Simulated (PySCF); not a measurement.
Si(H)(OH)2(NH2) (H₅NO₂Si), SMILES N[SiH](O)O. Atoms are numbered in the order given.

```xyz
9

Si    -0.0210     0.0363     0.3382
N     -0.8594    -1.4009    -0.0851
O     -0.6707     1.3918    -0.3710
O      1.5518     0.0236    -0.2177
H     -0.0930     0.1103     1.8206
H     -1.5372    -1.7899     0.5627
H     -1.1230    -1.5886    -1.0482
H     -0.0269     2.0374    -0.6870
H      2.0412    -0.7951    -0.0773
```
Charge 0, spin multiplicity 1.

Geometry: B3LYP-D3(BJ)/def2-SVP. One conformer was computed; it need not be the lowest.

All values below come from PBE/def2-TZVP (PySCF).

ESP charges are fitted to the potential on shells at 1.4 to 2.0 van der Waals radii. Atomic charges (e):

```
atom  ESP fit  Mulliken    IAO  Löwdin  meta-Löwdin
----  -------  --------  -----  ------  -----------
Si1      0.96      0.55    [?]   -0.14         1.19
N2      -1.09     -0.58    [?]   -0.25        -0.73
O3      -0.69     -0.49  -0.79   -0.11        -0.74
O4      -0.71     -0.49  -0.80   -0.12        -0.75
H5      -0.16     -0.08    [?]   -0.05        -0.15
H6       0.40      0.23   0.28    0.16         0.24
H7       0.43      0.23   0.27    0.16         0.24
H8       0.44      0.31   0.37    0.18         0.35
H9       0.43      0.31   0.37    0.17         0.35
```

Q: Some entries are withheld; supply them. (Estimate from the structure and the level; the computed values follow.)

A: 
- Si1, IAO: 1.35
- N2, IAO: -0.86
- H5, IAO: -0.19

Q: Give the Mayer and Wiberg (Löwdin basis) orders of the bonds. (An estimate is asked for; the answer gives what the named calculation found.)

A: 
```json
[
 {"bond": "Si1–N2", "Mayer": "1.20", "Wiberg": "1.57"},
 {"bond": "Si1–O3", "Mayer": "1.24", "Wiberg": "1.68"},
 {"bond": "Si1–O4", "Mayer": "1.19", "Wiberg": "1.66"},
 {"bond": "Si1–H5", "Mayer": "0.92", "Wiberg": "0.90"},
 {"bond": "N2–H6", "Mayer": "0.92", "Wiberg": "0.95"},
 {"bond": "N2–H7", "Mayer": "0.92", "Wiberg": "0.95"},
 {"bond": "O3–H8", "Mayer": "0.88", "Wiberg": "1.02"},
 {"bond": "O4–H9", "Mayer": "0.88", "Wiberg": "1.02"}
]
```
